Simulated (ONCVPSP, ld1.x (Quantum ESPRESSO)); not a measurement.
# Hardness and transferability of assorted potentials

Generated with ld1.x 7.5 (TM, RRKJ, ultrasoft, PAW), atompaw 4.2 or ONCVPSP 4.0.1. The cutoff is in Ry: for ld1.x and atompaw files where the sum of valence levels is converged to 10 mRy in a Bessel basis, for ONCV files where the hardest occupied wave has 1 mHa per electron of residual kinetic energy. The error is the largest all-electron minus pseudo excitation energy over each file’s own four to seven test configurations (ionisations up to +4, promotions, holes and added fractions of an electron), all of which were solved. The labels leave out finer settings (local radius, basis sizes, second energies), which also bear on the numbers. Spin-polarised tests are not counted. The rows are a selection from randomly drawn settings: files with unsolved tests, undetermined cutoffs or missed reference levels are left out.

A true bound ghost makes a file unfit for plane-wave use even where its test errors are small: the radial tests pick states by their node count and pass the ghost by.

| element | potential | cutoff (Ry) | largest error (meV) | bound ghosts |
| --- | --- | --- | --- | --- |
| Sr | ONCV, LDA (Perdew-Wang 92), scalar-relativistic, rc 1.95/1.90/2.05 (spd), local smoothed, core correction yes, reference 4s2 4p6 5s2, qcut 6.8/6.2/5, projectors 2/3/2 | 29 | -5.2 | none |
| Mo | ONCV, PBE, fully relativistic, rc 2.10/2.00/2.45 (spd), local smoothed, core correction yes, reference 4s2 4p6 4d5 5s1, qcut 4.6/7/6.3, projectors 2/3/3 | 27 | +30 | none |
| Mo | ONCV, PBE, scalar-relativistic, rc 1.60/2.45/1.95 (spd), local smoothed, core correction yes, reference 4s2 4p6 4d5 5s0.5 5p0.5, qcut 7.2/4.4/7.2, projectors 2/2/1 | 40 | -5.0 | none |
| I | ONCV, revPBE, scalar-relativistic, rc 1.05/1.40/1.50 (spd), local smoothed, core correction yes, reference 4s2 4p6 4d10 5s2 5p5, qcut 9.4/10.8/8.5, projectors 3/2/2 | 216 | -35 | none |
| Cs | ONCV, Wu-Cohen, scalar-relativistic, rc 2.65/2.40/2.70 (spd), local smoothed, core correction no, reference 5s2 5p6 6s1, qcut 5.2/6.5/3.4, projectors 2/2/2 | 23 | -4.2 | none |
| Tb | ONCV, PBE, scalar-relativistic, rc 2.35/2.10/2.70 (spd), local smoothed, core correction yes, reference 5s2 5p6 5d1 6s1.5 6p0.5, qcut 6.1/7.2/6.9, projectors 2/3/2 | 28 | +8.2 | none |
| Bi | TM, PBEsol, scalar-relativistic, rc 1.55/1.85/1.20 (spd), local smoothed, core correction yes, reference 5d10 6s1.75 6p3.25 | 100 | -73 | s, p |
| Pa | ONCV, LDA (Perdew-Zunger), scalar-relativistic, rc 2.75/2.95/3.95/1.25 (spdf), local smoothed, core correction yes, reference 5f2 6s2 6p6 6d1.5 7s1.5, qcut 5.7/5.9/3.6/7.9, projectors 2/2/2/1 | 311 | -77 | s, p |

(1) Fill in the row for Bi: TM, PBE, fully relativistic, rc 1.45/2.40 (sp), local s, core correction yes, reference 6s2 6p1.

(2) Fill in the row for Hg: ONCV, PBE, scalar-relativistic, rc 1.95/1.55/2.15 (spd), local smoothed, core correction no, reference 5p6 5d10 6s1, qcut 2.8/9.6/7, projectors 2/3/2.

Answers

(1) cutoff 60 Ry, largest error -399 meV, bound ghosts: none.

(2) cutoff 68 Ry, largest error +84 meV, bound ghosts: s.

Run times: 10 timed runs behind this took 3 to 6.9 s of wall time each (median 4.8 s), on one thread (processor not recorded).
